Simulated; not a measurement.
The gradient vanishes at this geometry of CH4N (point group C2v).

```xyz
6

C     -0.6916     0.0001     0.0000
N      0.6910    -0.0001     0.0000
H     -1.2164     0.9484     0.0000
H     -1.2168    -0.9479     0.0000
H      1.2166    -0.8612     0.0000
H      1.2169     0.8608     0.0000
```
Charge 0, spin multiplicity 2.

**Question.** Minimum or saddle, according to PBE/def2-TZVP, unrestricted?

**Answer.** Saddle of order 2, 525i, 277i cm⁻¹. Modes (cm⁻¹): 525i, 277i, 315, 855, 1237, 1245, 1430, 1598, 3139, 3256, 3561, 3673. The lowest imaginary mode moves mainly H6, H5. Stepping along it and relaxing lowers the energy by 1.68 kcal/mol: the bonds are kept (that point against this one: another conformation, H–C–N–H torsions 40/172° against 0/180°), and the point group is then Cs (minimum). At the final point <S²> = 0.75.
